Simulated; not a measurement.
Reactions of C$_{4}$H$_{9}$Cl (`CC(C)(C)Cl`).

Gas-phase electronic energies from the program, PBE0-D4/def2-TZVP geometries. CCSD(T)/CBS is the MP2 limit (def2-TZVPP, def2-QZVPP) plus CCSD(T) − MP2 in def2-TZVPP, frozen cores. This one scheme is used for every species. Functionals use def2-TZVPP. Elements past krypton have def2 core potentials. For In, V outer-core shells are correlated without core-valence functions, which leaves a few kJ/mol of doubt a bond. Scalar relativity is left out up to krypton. One conformer a species, not always the lowest.

```
                                                                        reaction  LDA (SPW92) (kcal/mol)  r2SCAN-D4 (kcal/mol)  CCSD(T)/def2-SVP (kcal/mol)
                                 `CC(C)(C)Cl` + `NB(O)O` → `COB(N)O` + `CC(C)Cl`                    14.9                  14.5                         14.7
                               `CC(C)(C)Cl` + `CC(O)Cl` → `COC(C)Cl` + `CC(C)Cl`                    11.4                  10.9                         11.1
        `CC(C)(C)Cl` + `[NH2][In]([Cl])[Cl]` → `C[NH][In]([Cl])[Cl]` + `CC(C)Cl`                    13.1                  13.3                         12.1
`CC(C)(C)Cl` + `[O]=[V]([OH])([OH])[OH]` → `C[O][V](=[O])([OH])[OH]` + `CC(C)Cl`                    14.6                  13.7                         12.0
                                    `CC(C)(C)Cl` + `O=CO` → `CC(C)(C)OC=O` + HCl                     2.9                   4.0                          1.4
                         `CC(C)(C)Cl` + `[OH][AlH2]` → `CC(C)(C)[O][AlH2]` + HCl                     4.7                   5.8                          1.2
```

(1) Give the CCSD(T)/CBS values in the same order. (Best estimate.)

Largest T1 diagnostic: 0.032, for `[O]=[V]([OH])([OH])[OH]`, so its coupled-cluster energy is less sure.

Results:

(1) The program gave: 15.8, 12.0, 13.4, 15.1, 4.1, 6.5 kcal/mol.

Wall times of runs on species here (2 to 17 atoms): PBE0-D4/def2-TZVPP single point (15 runs), 0.2 to 11 s each on 2 to 4 threads, plus one NVIDIA H100 GPU for 3 of the runs; PBE0-D4/def2-TZVP vibrational analysis (13 runs), 1.5 s to 3.4 min each on 2 to 4 threads, plus one NVIDIA H100 GPU for one of the runs. They ran on various AMD EPYC, Arm Neoverse and Intel Xeon processors (where recorded). Some hosts and some GPUs were shared with other jobs. The program was a development build.
